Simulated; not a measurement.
Question: The mean radii <r> (bohr) of the occupied orbitals of an atom or ion are listed with their occupations. All-electron calculation, scalar-relativistic Kohn-Sham, PBEsol, spin-polarised, spherical densities, finite nucleus; Fermi nuclear charge, rms radius of each element as measured or else 0.836 A^(1/3) + 0.57 fm. Program: a radial shooting solver on a logarithmic mesh with Libxc functionals.

| orbital | occ. | <r> |
|---|---|---|
| 1s up | 1 | 0.01410 |
| 1s down | 1 | 0.01410 |
| 2s up | 1 | 0.05859 |
| 2s down | 1 | 0.05858 |
| 2p up | 3 | 0.05405 |
| 2p down | 3 | 0.05404 |
| 3s up | 1 | 0.1420 |
| 3s down | 1 | 0.1420 |
| 3p up | 1 | 0.1424 |

Name the element and its charge. Open shells, if any, are filled with parallel spins first.

Answer: Z = 90, thorium, charge +77: Th77+ in [Ne] 3s2 3p1. The 1s radius gives Z: for a bare nucleus <r> = (2 gamma + 1)/(2Z) with gamma = sqrt(1 - (Z/c)^2), 0.01393 bohr for Z = 90, and screening makes it slightly larger (0.01410 here). The occupations add up to 13, and the charge is Z minus that.

The run behind this took 0.1 s (wall time) on one thread (processor not recorded).
